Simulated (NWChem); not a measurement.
System: CH2ClNO2Si; SMILES O[Si@@]1(Cl)N=CO1

Here is an NWChem input.

```
start job
memory heap 200 mb stack 900 mb global 1100 mb
geometry units angstroms noautosym nocenter noautoz
  O      1.883706     0.293201     0.073783
  Si     0.286825    -0.029500    -0.038200
  Cl    -0.668238     1.766779    -0.054526
  N     -0.305561    -1.309060    -1.116343
  C     -0.677217    -1.855629    -0.012550
  O     -0.369433    -1.133323     1.132653
  H      2.489908    -0.458914    -0.007926
  H     -1.197304    -2.802732     0.137567
end
basis spherical
  O library def2-svp
  Si library def2-svp
  Cl library def2-svp
  N library def2-svp
  C library def2-svp
  H library def2-svp
end
dft
  xc xpbe96 cpbe96
  iterations 150
end
cosmo
  do_cosmo_smd true
  solvent water
end
task dft energy
```

Output (shortened):

```
             Northwest Computational Chemistry Package (NWChem) 7.3.0
             --------------------------------------------------------

                             Geometry "geometry" -> ""
                             -------------------------

 Output coordinates in angstroms (scale by  1.889725989 to convert to a.u.)

  No.       Tag          Charge          X              Y              Z
 ---- ---------------- ---------- -------------- -------------- --------------
    1 O                    8.0000     1.88370600     0.29320100     0.07378300
    2 Si                  14.0000     0.28682500    -0.02950000    -0.03820000
    3 Cl                  17.0000    -0.66823800     1.76677900    -0.05452600
    4 N                    7.0000    -0.30556100    -1.30906000    -1.11634300
    5 C                    6.0000    -0.67721700    -1.85562900    -0.01255000
    6 O                    8.0000    -0.36943300    -1.13332300     1.13265300
    7 H                    1.0000     2.48990800    -0.45891400    -0.00792600
    8 H                    1.0000    -1.19730400    -2.80273200     0.13756700

 Effective nuclear repulsion energy (a.u.)     368.0201498272

  pbe96 is a nonlocal functional; adding pw91lda local functional.

                                 NWChem DFT Module
                                 -----------------

 Summary of "ao basis" -> "ao basis" (spherical)
 ------------------------------------------------------------------------------
       Tag                 Description            Shells   Functions and Types
 ---------------- ------------------------------  ------  ---------------------
 O                          def2-svp                 6       14   3s2p1d
 Si                         def2-svp                 8       18   4s3p1d
 Cl                         def2-svp                 8       18   4s3p1d
 N                          def2-svp                 6       14   3s2p1d
 C                          def2-svp                 6       14   3s2p1d
 H                          def2-svp                 3        5   2s1p

 in cosmo_initialize ...
 calling solv_data for solv:h2o

 solvent parameters
 solvname_short: h2o
 solvname_long:  water
 dielec:       78.4000
 dielecinf:     1.7769
 aqueous SMD model solvent descriptors
 dielec:       78.4000
 sola:          0.8200

          ---------------
          -cosmo- solvent
          ---------------
 Cosmo: York-Karplus, doi: 10.1021/jp992097l
 dielectric constant -eps-     =  78.40
 screen = (eps-1)/(eps    )    =   0.98724
 surface charge correction     = lagrangian

   van der Waals surface
 --------------------------

 ---------- ATOMIC COORDINATES (A.U.) ------------ VDWR(ANG.) --
     1    3.55968818    0.55406955    0.13942965     1.520
     2    0.54202066   -0.05574692   -0.07218753     2.470
     3   -1.26278672    3.33872819   -0.10303920     2.380
     4   -0.57742656   -2.47376470   -2.10958238     1.890
     5   -1.27975456   -3.50663035   -0.02371606     1.850
     6   -0.69812714   -2.14166993    2.14040381     1.520
     7    4.70524386   -0.86722171   -0.01497797     1.200
     8   -2.26257649   -5.29639550    0.25996394     1.200
 number of segments per atom =        128
 number of   points per atom =        128
 atom (   nspa,  nppa )
 ----------------------
    1 (     41,     0 )       0
    2 (     51,     0 )       0
    3 (     92,     0 )       0
    4 (     57,     0 )       0
    5 (     46,     0 )       0
    6 (     43,     0 )       0
    7 (     65,     0 )       0
    8 (     56,     0 )       0
 number of -cosmo- surface points =      451
 molecular surface =    132.862 angstrom**2
 molecular volume  =    124.662 angstrom**3
 -lineq- algorithm             =   0
 -bem- low  level              =   3
 -bem- from -octahedral-
 gaussian surface charge width =   4.50000
 degree of switching           =   1.00000
 switching function tolerance  =   0.00010
 atomic radii =
 --------------
    1  8.000  1.520
    2 14.000  2.470
    3 17.000  2.380
    4  7.000  1.890
    5  6.000  1.850
    6  8.000  1.520
    7  1.000  1.200
    8  1.000  1.200
 ...... end of -cosmo- initialization ......

 nat:                     8
 ixmem:                  3618
 calling mnsol_interface()
 G(SMD-CDS) energy (kcal/mol)  =     1.912
 SMD-CDS SASA (angstrom**2)    =   144.181

[...]

                                COSMO-SMD solvation results
                                ---------------------------

             internal energy in gas <Psi(g)|H|Psi(g)> =      -993.291619804814
         internal energy in solvent <Psi(s)|H|Psi(s)> =      -993.289428183753
                               delta internal energy  =         0.002191621061 (    1.38 kcal/mol)
   total free energy in solvent <Psi(s)|H+V/2|Psi(s)> =      -993.307863637823
 polarization energy contribution <Psi(s)|V/2|Psi(s)> =        -0.018435454071 (  -11.57 kcal/mol)
    total free energy in solvent including G(SMD-CDS) =      -993.304816141697
                       G(SMD-CDS) energy contribution =         0.003047496126 (    1.91 kcal/mol)
     1 M fixed-concentration free energy of solvation =        -0.013196336884 (   -8.28 kcal/mol)

                       DFT Final Molecular Orbital Analysis
                       ------------------------------------

 Vector   29  Occ=2.000000D+00  E=-3.042374D-01
              MO Center= -7.3D-02,  1.2D+00, -5.3D-02, r^2= 3.0D+00
   Bfn.  Coefficient  Atom+Function         Bfn.  Coefficient  Atom+Function
  ----- ------------  ---------------      ----- ------------  ---------------
    43      0.419205  3 Cl px                40      0.320109  3 Cl px
     6      0.281464  1 O  pz                44      0.237667  3 Cl py
    45     -0.231759  3 Cl pz                 9      0.209428  1 O  pz
    37      0.185778  3 Cl px                41      0.186102  3 Cl py
    42     -0.169840  3 Cl pz                38      0.107554  3 Cl py

 Vector   30  Occ=2.000000D+00  E=-2.545973D-01
              MO Center= -2.9D-01, -1.1D+00,  1.4D-02, r^2= 2.4D+00
   Bfn.  Coefficient  Atom+Function         Bfn.  Coefficient  Atom+Function
  ----- ------------  ---------------      ----- ------------  ---------------
    82      0.390766  6 O  px                54      0.338438  4 N  px
    85      0.307972  6 O  px                57     -0.265862  4 N  px
    55     -0.206690  4 N  py                83     -0.206555  6 O  py
    86     -0.161904  6 O  py                58      0.157013  4 N  py
    68     -0.150348  5 C  px                45      0.134786  3 Cl pz

 Vector   31  Occ=2.000000D+00  E=-2.448580D-01
              MO Center= -3.4D-01, -1.3D+00, -6.6D-01, r^2= 2.2D+00
   Bfn.  Coefficient  Atom+Function         Bfn.  Coefficient  Atom+Function
  ----- ------------  ---------------      ----- ------------  ---------------
    56      0.411760  4 N  pz                84     -0.317697  6 O  pz
    59     -0.298505  4 N  pz                87     -0.247113  6 O  pz
    55      0.208326  4 N  py                53      0.180820  4 N  s
    52      0.169385  4 N  s                 17     -0.149475  2 Si s
    54      0.133540  4 N  px                24      0.126416  2 Si pz

 Vector   32  Occ=0.000000D+00  E=-5.946644D-02
              MO Center= -4.7D-01, -1.4D+00, -2.3D-01, r^2= 2.3D+00
   Bfn.  Coefficient  Atom+Function         Bfn.  Coefficient  Atom+Function
  ----- ------------  ---------------      ----- ------------  ---------------
    68      0.484645  5 C  px                71      0.478274  5 C  px
    25     -0.380780  2 Si px                57     -0.323353  4 N  px
    54      0.296181  4 N  px                72     -0.282865  5 C  py
    69     -0.262655  5 C  py                44      0.201150  3 Cl py
    26      0.186170  2 Si py                36     -0.182766  3 Cl s

 Vector   33  Occ=0.000000D+00  E=-8.502180D-03
              MO Center=  5.4D-01,  2.1D-01, -1.1D-01, r^2= 4.2D+00
   Bfn.  Coefficient  Atom+Function         Bfn.  Coefficient  Atom+Function
  ----- ------------  ---------------      ----- ------------  ---------------
    18      0.889491  2 Si s                  3     -0.581504  1 O  s
    17      0.490093  2 Si s                 44      0.411074  3 Cl py
    94      0.380419  7 H  s                 36     -0.346784  3 Cl s
    26      0.299804  2 Si py                16      0.293531  2 Si s
    43     -0.286306  3 Cl px                53     -0.266221  4 N  s

 Vector   34  Occ=0.000000D+00  E= 1.703896D-02
              MO Center=  2.7D-01,  1.4D-01,  6.1D-02, r^2= 3.3D+00
   Bfn.  Coefficient  Atom+Function         Bfn.  Coefficient  Atom+Function
  ----- ------------  ---------------      ----- ------------  ---------------
    27      0.896286  2 Si pz                53      0.525195  4 N  s
    81     -0.524046  6 O  s                 24      0.402702  2 Si pz
    73      0.290143  5 C  pz                45     -0.283663  3 Cl pz
     9     -0.240722  1 O  pz                 6     -0.236247  1 O  pz
    21     -0.185401  2 Si pz                70      0.164824  5 C  pz

     Multipole analysis of the density
     ---------------------------------

     L   x y z        total         alpha         beta         nuclear
     -   - - -        -----         -----         ----         -------
     0   0 0 0     -0.000000    -31.000000    -31.000000     62.000000

     1   1 0 0      0.618267      0.441355      0.441355     -0.264443
     1   0 1 0     -0.737659      0.252487      0.252487     -1.242633
     1   0 0 1      0.295600     -0.258194     -0.258194      0.811989

     2   2 0 0    -29.992243   -102.951606   -102.951606    175.910969
     2   1 1 0     -1.480604     -0.975662     -0.975662      0.470720
     2   1 0 1     -0.593231     -1.162096     -1.162096      1.730961
     2   0 2 0    -32.118944   -203.116199   -203.116199    374.113454
     2   0 1 1     -1.559151      2.310877      2.310877     -6.180906
     2   0 0 2    -39.198818    -53.740980    -53.740980     68.283143
```

Level: PBE/def2-SVP, SMD on the gas-phase geometry. All runs use the structure optimised with B3LYP/6-31G* (spherical d). Solvent: water.
